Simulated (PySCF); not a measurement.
Ga(H)(OH)2(OH2) (GaH₅O₃), SMILES O.[OH][GaH][OH] (of its parts, which are bonded in the computed structure), neutral, multiplicity 1.

The structure is a stationary point at PBE0-D3(BJ)/def2-SVP. The structure was generated by enumeration; whether it is a known compound was not checked. One conformer was computed; it need not be the lowest.

Two levels are set side by side: TDDFT-PBE/def2-SVPD (PySCF) and TDDFT-B3LYP/def2-SVPD (PySCF). Vertical, same geometry. The lowest singlet is HOMO→LUMO 99 % with PBE and HOMO−1→LUMO 94 % with the other functional; states are paired by order. Differences are taken from unrounded values.

| quantity | TDDFT-B3LYP | TDDFT-PBE | TDDFT-PBE minus TDDFT-B3LYP |
|---|---|---|---|
| lowest singlet excitation (eV) | 6.55 | 5.81 | -0.74 |
| lowest triplet excitation (TDA) (eV) | 6.26 | 5.63 | -0.63 |
| first bright state (f over 0.05) (eV) | 6.70 | 6.63 | -0.07 |
| its oscillator strength | 0.08 | 0.07 | -0.01 |

Functionals without exact exchange tend to place singlet excitations lower, as here. Differences between two approximate levels are no errors against the true value.

Rough cost on one machine, each run with all the roots and properties that it gave: TDDFT-B3LYP against TDDFT-PBE about 3 times.
